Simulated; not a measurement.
The numbers below are computed, except where a source is named.
Polarisability of neutral rutherfordium, [Rn] 5f14 6d2 7s2, at imaginary frequency. Code: a radial shooting solver on a logarithmic mesh with Libxc functionals. Model: scalar-relativistic Kohn-Sham, LB94 model potential, spin-polarised, spherical densities, finite nucleus; open shells are filled with parallel spins first (spin-orbit coupling, left out, can overturn this in heavy ions); Fermi nuclear charge, rms radius 5.95 fm (estimated from 0.836 A^(1/3) + 0.57 fm). Response by self-consistent Sternheimer equations with the Hartree and adiabatic LDA kernel, the relativistic mass of each level held fixed and spin-orbit coupling left out.

| w (hartree) | alpha1(iw) (bohr^3) |
|---|---|
| 0.00266 | 69.99 |
| 0.0143 | 69.34 |
| 0.0360 | 66.23 |
| 0.0697 | 59.38 |
| 0.118 | 49.84 |
| 0.186 | 38.94 |
| 0.280 | 28.16 |
| 0.413 | 19.14 |
| 0.605 | 12.51 |
| 0.892 | 7.981 |
| 1.35 | 4.940 |
| 2.12 | 2.869 |
| 3.59 | 1.463 |
| 6.94 | 0.5728 |
| 17.5 | 0.1285 |

Static values: alpha1 = 70.01 bohr^3 (10.37 angstrom^3; uncoupled 133.6). C6 = 832.4, triple-dipole C9 = 38530 atomic units. One-pole (London) frequency 4 C6 / (3 alpha1^2) = 0.226 hartree, against 0.235 for minus the highest occupied eigenvalue. Recommended static value: 112 bohr^3 (Schwerdtfeger and Nagle, 2023 table).

Timing: the calculation behind this needed 2.5 s of wall time on one thread (processor not recorded).
